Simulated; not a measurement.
Rb2+, 35 electrons, occupied as [Ar] 3d10 4s2 4p5.

All-electron calculation, scalar-relativistic Kohn-Sham, BLYP, spin-polarised, spherical densities, finite nucleus; open shells are filled with parallel spins first (spin-orbit coupling, left out, can overturn this in heavy ions); Fermi nuclear charge, rms radius 4.2036 fm. Program: a radial shooting solver on a logarithmic mesh with Libxc functionals.

Energy parts (eV):
| part | energy |
|---|---|
| total | -81103.032 |
| kinetic | 83066.335 |
| electron-nucleus | -194765.294 |
| Hartree | 33332.944 |
| exchange-correlation | -2737.016 |

Orbitals (lengths in bohr, moments of r in powers of bohr; r(max) is where P^2 peaks):
orbital  occ.  eigenvalue (eV)   r(max)   <1/r>      <r>
1s up       1        -15057.13  0.02629   37.88  0.04029
1s down     1        -15057.03  0.02629   37.88  0.04029
2s up       1        -2028.669   0.1496   8.432   0.1778
2s down     1        -2028.612   0.1496   8.432   0.1778
2p up       3        -1801.024   0.1196   8.241   0.1551
2p down     3        -1800.931   0.1196   8.241   0.1551
3s up       1        -317.6439   0.4508   2.808   0.5107
3s down     1        -317.5231   0.4509   2.808   0.5106
3p up       3        -244.6500   0.4462   2.655   0.5188
3p down     3        -244.5153   0.4463   2.655   0.5187
3d up       5        -123.8470   0.3927   2.391   0.5251
3d down     5        -123.6907   0.3927   2.392   0.5246
4s up       1         -50.6636    1.247  0.9430    1.420
4s down     1         -49.7083    1.245  0.9436    1.421
4p up       3         -33.9952    1.396  0.8084    1.636
4p down     2         -33.0692    1.396  0.8056    1.644
5s up       0         -13.4568    3.309  0.3582    3.615
5s down     0         -13.2856    3.340  0.3543    3.649
4d up       0         -13.0118    2.048  0.5029    2.582
4d down     0         -12.4674    2.104  0.4876    2.661

The highest occupied level is 4p down at -33.069 eV. Spin moment in Bohr magnetons: 1. The density falls to 0.001 e/bohr^3 at r = 3.42 bohr. The electron density at the nucleus is 5.582e+04 e/bohr^3 (large components only). The spin density at the nucleus is -0.2972 e/bohr^3 (1s -0.1957, 2s 0.0548, 3s 0.0742, 4s -0.2304).

The calculation behind this took 0.17 s of wall time on one thread (processor not recorded).
